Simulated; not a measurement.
All-electron atom: Ac XXXII in [Kr] 4d10 4f12.

Calculated with a radial shooting solver on a logarithmic mesh with Libxc functionals: Dirac Kohn-Sham, exchange-only PBE, spin-unpolarised, spherical densities, finite nucleus; open shells fill j = l - 1/2 first; Fermi nuclear charge, rms radius 5.6697 fm.

Energy parts (eV):
| part | energy |
|---|---|
| total | -688734.29 |
| kinetic | 830361.61 |
| electron-nucleus | -1709011.09 |
| Hartree | 201065.49 |
| exchange | -11150.30 |

Orbitals (lengths in bohr, moments of r in powers of bohr; r(90%) holds 90 % of the orbital's charge):
\begin{tabular}{lrrrrr}
orbital & occ. & eigenvalue (eV) & <r> & <r^2> & r(90%) \\ \hline
1s1/2 & 2 & -107728.8 & 0.01433 & 0.0002874 & 0.0265 \\
2s1/2 & 2 & -20643.63 & 0.05944 & 0.004254 & 0.0938 \\
2p1/2 & 2 & -19938.42 & 0.04831 & 0.002948 & 0.0814 \\
2p3/2 & 4 & -16685.71 & 0.05812 & 0.004116 & 0.0944 \\
3s1/2 & 2 & -5839.797 & 0.1544 & 0.02742 & 0.228 \\
3p1/2 & 2 & -5516.526 & 0.1452 & 0.02468 & 0.219 \\
3p3/2 & 4 & -4770.742 & 0.1628 & 0.03080 & 0.244 \\
3d3/2 & 4 & -4247.980 & 0.1406 & 0.02318 & 0.218 \\
3d5/2 & 6 & -4093.681 & 0.1458 & 0.02482 & 0.225 \\
4s1/2 & 2 & -2107.891 & 0.3325 & 0.1247 & 0.475 \\
4p1/2 & 2 & -1962.510 & 0.3305 & 0.1242 & 0.478 \\
4p3/2 & 4 & -1763.013 & 0.3633 & 0.1496 & 0.523 \\
4d3/2 & 4 & -1528.102 & 0.3582 & 0.1473 & 0.528 \\
4d5/2 & 6 & -1489.938 & 0.3677 & 0.1550 & 0.541 \\
4f5/2 & 6 & -1184.193 & 0.3502 & 0.1417 & 0.535 \\
4f7/2 & 6 & -1173.952 & 0.3546 & 0.1451 & 0.541 \\
\end{tabular}

The highest occupied level is 4f7/2 at -1174.0 eV. The density falls to 0.001 e/bohr^3 at r = 1.14 bohr. The electron density at the nucleus is 4.836e+06 e/bohr^3.

The run behind this took 0.1 s of wall time on one thread (processor not recorded).
